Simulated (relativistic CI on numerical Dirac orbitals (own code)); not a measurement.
Cm LIX: what numerical and physical settings do to a radial Dirac CI calculation

Reference input:

```
atom Cm  Z=96  charge=58  electrons=38
nucleus A=247  rms_radius_fm=5.8153
hamiltonian dirac-coulomb  breit=on  qed=on  c_scale=1
orbitals kli  potential=per-configuration
slater_scale 1
correlation none
mixing on
grid step=0.0125 r_max=2.5
scf mixing=0.4 start=green max_iterations=150 tolerance=2e-08 node_fill=0.05
configurations
  [Kr] 4d2
  [Kr] 4d 4f
  [Ar] 3d10 4s2 4p5 4d3
  [Kr] 4f2
  [Ar] 3d10 4s 4p6 4d3
end
```

Computed lowest total energy -28586.62277 Ha, first excitation 104797.9 cm⁻¹, 50 SCF steps. Runs with settings changed; * marks those that are bad on purpose:

```csv
Changed,Outcome,Lowest level,ΔE (Ha),First excitation (cm⁻¹),SCF steps,Message
iteration limit 30,converged,4s2 4p6 4d2 3F_2,0,104797.9,50,
end of the grid at 7.5 bohr,converged,4s2 4p6 4d2 3F_2,-2.18e-11,104797.9,50,
Breit term off,converged,4s2 4p6 4d2 3F_2,-42.5,103014.0,50,
"SCF mixing 0.9, grid step 0.006",converged,4s2 4p6 4d2 3F_2,-0.000228,104797.9,39,
nuclear radius 5815.3193 fm *,converged,4s 4p6 4d3 5F_1,17200,11692.9,49,
grid step 0.6 *,refused,,,,0,"the grid has 25 points, outside 40 to 4096"
```
